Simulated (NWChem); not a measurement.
|  | SMILES | formula | geometry optimised at |
|---|---|---|---|
| A | [I][Ge][I] | GeI2, singlet | PBE0/def2-SVP |
| B | [O]=[Ca] | CaO | PBE-D3(BJ)/def2-SVP |
| C | [SiH3]C[SiH3] | CH8Si2 | PBE0/def2-SVP |
| D | [SiH3]P([SiH3])[SiH3] | Si3PH9 | PBE0/def2-SVP |

Question: Rank by static isotropic polarisability, lowest first, as NWChem gives it at B3LYP/def2-SVPD; def2 core potentials past Kr.

Answer: B (50.3 bohr³), C (70.5 bohr³), A (112.6 bohr³), D (117.4 bohr³)
